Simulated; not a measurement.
Computed with an electronic-structure code on PBE0-D4/def2-TZVP structures; ΔE is electronic, products minus reactants. CBS: MP2 limit from def2 TZ/QZ plus the TZ coupled-cluster correction, frozen cores. This one scheme is used for every species. DFT in def2-TZVPP. B3LYP here is the variant with VWN-RPA as its local correlation; programs differ in this. HSE06 is defined as in plane-wave codes. Elements past krypton have def2 core potentials. For Sn outer-core shells are correlated without core-valence functions, which leaves a few kJ/mol of doubt a bond. One conformer a species, not always the lowest.

Reaction (hydrogenolysis of the Sn–N bond): `C#C[NH][SnH3]` + H₂ → `[SnH4]` + `C#CN`

```csv
level,ΔE (kcal/mol),difference from CCSD(T)/CBS
LDA (SPW92),-6.2,-4.2
PBE-D4,-3.8,-1.8
revPBE-D4,-2.3,-0.3
BLYP-D4,-2.1,-0.1
r2SCAN-D4,-3.4,-1.4
B97M-V,-5.8,-3.8
B3LYP-D4,-3.4,-1.4
r2SCANh-D4,-3.9,-1.9
r2SCAN0-D4,-4.6,-2.6
HSE06-D4,-4.9,-2.9
BHLYP-D4,-4.4,-2.4
CAM-B3LYP-D4,-4.8,-2.8
ωB97X-V,-4.3,-2.3
ωB97M-V,-4.5,-2.5
PBE-QIDH,-4.5,-2.5
PBE,-5.2,-3.2
BLYP,-5.1,-3.1
r2SCAN,-3.8,-1.8
PBE0,-6.2,-4.2
B3LYP,-5.8,-3.8
r2SCANh,-4.3,-2.3
r2SCAN0,-5.1,-3.1
HSE06,-6.2,-4.2
BHLYP,-6.6,-4.6
CAM-B3LYP,-6.2,-4.2
LC-ωPBE,-6.2,-4.2
RPA@PBE/def2-TZVPP,-3.3,-1.3
HF/def2-SVP,-10.7,-8.7
MP2/def2-SVP,-3.9,-1.9
CCSD/def2-SVP,-7.1,-5.1
CCSD(T)/def2-SVP,-6.2,-4.2
HF/def2-TZVPP,-8.0,-6.0
MP2/def2-TZVPP,-1.2,0.8
CCSD/def2-TZVPP,-4.8,-2.8
CCSD(T)/def2-TZVPP,-3.6,-1.6
HF/def2-QZVPP,-7.7,-5.7
MP2/def2-QZVPP,-0.1,1.9
SCS-MP2/def2-QZVPP,-1.3,0.7
HF/CBS(def2),-7.6,-5.6
MP2/CBS(def2),0.4,2.4
CCSD(T)/CBS,-2.0,0
```

Largest T1 diagnostic among the species: 0.014.

From r2SCAN to r2SCAN0 (25 % exact exchange), in def2-TZVPP and without D4, ΔE moves by −1.3 kcal/mol. Leaving LDA and LC-ωPBE aside and taking each functional with its dispersion term where it has one, the values spread over 3.7 kcal/mol, from B97M-V to BLYP-D4. LDA lies −1.0 kcal/mol from PBE without D4. The D4 term adds +2.4 kcal/mol with B3LYP and +1.3 kcal/mol with PBE0; it sums over pairs of atoms, weighted by their polarisabilities, and B3LYP, whose exchange is more repulsive, gets the larger term.

CCSD(T)/CBS has its own doubt, a few kJ/mol and more with outer-core shells, so smaller differences from it don't rank the levels.

Wall-clock times of runs on species here (2 to 9 atoms): BLYP-D4/def2-TZVPP single point (4 runs), 0.1 to 2.7 s each; PBE0-D4/def2-TZVPP single point (4 runs), 0.05 to 3.7 s each; B3LYP-D4/def2-TZVPP single point (4 runs), 0.1 to 6.5 s each; B97M-V/def2-TZVPP single point (4 runs), 0.15 to 12 s each; PBE0-D4/def2-TZVP relaxation (4 runs), 0.15 to 25 s each; MP2/def2-QZVPP single point, 23 s. They ran on 2 threads of AMD EPYC 7R13 or Arm Neoverse V1 (where recorded). Some hosts were shared, so the times are rough. The program was a development build.
